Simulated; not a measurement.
All-electron atom: Lr7+ in [Rn] 5f10 (the NIST ground configuration).

Calculated with a radial shooting solver on a logarithmic mesh with Libxc functionals: scalar-relativistic Kohn-Sham, LDA (Slater exchange, Perdew-Wang correlation), spin-polarised, spherical densities, finite nucleus; open shells are filled with parallel spins first (spin-orbit coupling, left out, can overturn this in heavy ions); Fermi nuclear charge, rms radius 5.95 fm (estimated from 0.836 A^(1/3) + 0.57 fm).

Energy parts (eV):
| part | energy |
|---|---|
| total | -1019385.45 |
| kinetic | 1266771.71 |
| electron-nucleus | -2633388.68 |
| Hartree | 362471.16 |
| exchange-correlation | -15239.64 |

Orbitals (lengths in bohr, moments of r in powers of bohr; r(90%) holds 90 % of the orbital's charge):
orbital,occ.,eigenvalue (eV),r(90%),<r>
1s up,1,-153747.9,0.0215,0.01143
1s down,1,-153747.9,0.0215,0.01143
2s up,1,-30174.65,0.0754,0.04793
2s down,1,-30174.59,0.0754,0.04793
2p up,3,-23936.62,0.0761,0.04635
2p down,3,-23936.56,0.0761,0.04635
3s up,1,-7966.689,0.183,0.1242
3s down,1,-7965.922,0.183,0.1242
3p up,3,-6277.862,0.197,0.1312
3p down,3,-6277.047,0.196,0.1312
3d up,5,-5060.859,0.186,0.1202
3d down,5,-5060.186,0.186,0.1202
4s up,1,-2238.076,0.380,0.2660
4s down,1,-2237.514,0.380,0.2660
4p up,3,-1688.959,0.421,0.2919
4p down,3,-1688.434,0.421,0.2918
4d up,5,-1225.476,0.444,0.3013
4d down,5,-1224.895,0.444,0.3013
4f up,7,-765.8766,0.443,0.2896
4f down,7,-765.0776,0.443,0.2895
5s up,1,-609.5249,0.752,0.5341
5s down,1,-607.2941,0.751,0.5335
5p up,3,-430.4154,0.861,0.6075
5p down,3,-427.7433,0.860,0.6069
5d up,5,-267.7400,1.00,0.6929
5d down,5,-264.8486,1.00,0.6926
5f up,7,-116.5273,1.34,0.8802
5f down,3,-113.7763,1.35,0.8850
6s up,1,-170.1334,1.56,1.110
6s down,1,-167.9669,1.57,1.115
6p up,3,-122.0831,1.88,1.332
6p down,3,-120.5575,1.89,1.341

The highest occupied level is 5f down at -113.78 eV. Spin moment in Bohr magnetons: 4. The spin density at the nucleus is -21.46 e/bohr^3 (1s 0.00, 2s -6.88, 3s -27.97, 4s 19.21, 5s -82.24, 6s 76.43). The density falls to 0.001 e/bohr^3 at r = 2.77 bohr. Summed over all electrons, <r^2> = 35.77 bohr^2, which gives a Langevin (diamagnetic) susceptibility term of -28.3 x 10^-6 cm^3/mol. The electron density at the nucleus is 1.773e+07 e/bohr^3 (large components only). For comparison, the ionisation energy in NIST's Atomic Spectra Database is 121 eV (theoretical). In exact Kohn-Sham theory the highest level is minus the ionisation energy, but local and semilocal functionals leave it too shallow, through self-interaction and a potential that decays too fast; potentials with the right tail come closer.

The run behind this took 0.33 s of wall time on one thread (processor not recorded).
